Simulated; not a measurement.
Consider the adduct formation: acetonitrile + `[AlH3]` → `CC#[N+][AlH3-]`.

Gas-phase electronic energies from the program, PBE0-D4/def2-TZVP geometries. CBS: MP2 limit from def2 TZ/QZ plus the TZ coupled-cluster correction, frozen cores. This one scheme is used for every species. DFT in def2-TZVPP. B3LYP here is the variant with VWN-RPA as its local correlation; programs differ in this.

```tsv
level	ΔE (kJ/mol)	difference from CCSD(T)/CBS
LDA (SPW92)	-124.2	-31.9
B97M-V	-101.7	-9.4
B3LYP-D4	-93.4	-1.1
r2SCAN0-D4	-102.8	-10.5
revPBE	-78.4	13.9
CAM-B3LYP	-90.6	1.7
RPA@PBE/def2-TZVPP	-76.4	15.9
CCSD(T)/def2-SVP	-93.6	-1.3
HF/def2-TZVPP	-76.9	15.4
SCS-MP2/def2-QZVPP	-88.5	3.8
CCSD(T)/CBS	-92.3	0
```

Largest T1 diagnostic among the species: 0.012.

The D4 term adds −9.2 kJ/mol with B3LYP and −5.1 kJ/mol with PBE0; it sums over pairs of atoms, weighted by their polarisabilities, and B3LYP, whose exchange is more repulsive, gets the larger term. From BLYP to BHLYP (50 % exact exchange), in def2-TZVPP and without D4, ΔE moves by −10.4 kJ/mol.

CCSD(T)/CBS has its own doubt, a few kJ/mol and more with outer-core shells, so smaller differences from it don't rank the levels.

Wall times of runs on species here (4 to 10 atoms): CCSD(T)/def2-SVP single point (3 runs), 0.15 to 3.5 s each; CCSD(T)/def2-QZVPP single point (2 runs), 4.9 to 35 s each. They ran on 2 to 4 threads of AMD EPYC 7R13 or Intel Xeon Platinum 8488C (where recorded). Some hosts were shared with other jobs. The program was a development build.
